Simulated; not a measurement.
Results of a calculation; reference values are marked as such.
Am3+, configuration [Rn] 5f6 (the NIST ground configuration). Level of theory: scalar-relativistic Kohn-Sham, exchange-only LDA, spin-unpolarised, spherical densities, finite nucleus; Fermi nuclear charge, rms radius 5.9048 fm (a radial shooting solver on a logarithmic mesh with Libxc functionals).

Unscreened Slater integrals over Kohn-Sham orbitals (hartree).

\begin{tabular}{lr}
integral & value \\ \hline
F0(5f,5f) & 0.73007 \\
F2(5f,5f) & 0.36036 \\
F4(5f,5f) & 0.23409 \\
F6(5f,5f) & 0.17138 \\
F0(5f,6p) & 0.59600 \\
F2(5f,6p) & 0.26892 \\
G2(5f,6p) & 0.18346 \\
G4(5f,6p) & 0.13459 \\
F0(5f,6s) & 0.68261 \\
G3(5f,6s) & 0.22023 \\
F0(5f,5d) & 0.86125 \\
F2(5f,5d) & 0.40391 \\
F4(5f,5d) & 0.25892 \\
G1(5f,5d) & 0.47682 \\
G3(5f,5d) & 0.29414 \\
G5(5f,5d) & 0.20975 \\
F0(6p,6p) & 0.53379 \\
F2(6p,6p) & 0.29248 \\
F0(6p,6s) & 0.58284 \\
G1(6p,6s) & 0.36174 \\
F0(6p,5d) & 0.65153 \\
F2(6p,5d) & 0.21591 \\
G1(6p,5d) & 0.062726 \\
G3(6p,5d) & 0.060055 \\
F0(6s,6s) & 0.65605 \\
F0(6s,5d) & 0.77239 \\
G2(6s,5d) & 0.13326 \\
F0(5d,5d) & 1.0921 \\
F2(5d,5d) & 0.57787 \\
F4(5d,5d) & 0.39388 \\
\end{tabular}

Derived for the open shells (J is the average intra-shell exchange parameter used in DFT+U). 5f: F4/F2 = 0.650, F6/F2 = 0.476, J = (286 F2 + 195 F4 + 250 F6)/6435 = 0.02977 hartree.

Run time: the calculation behind this took 0.89 s on one thread (processor not recorded).
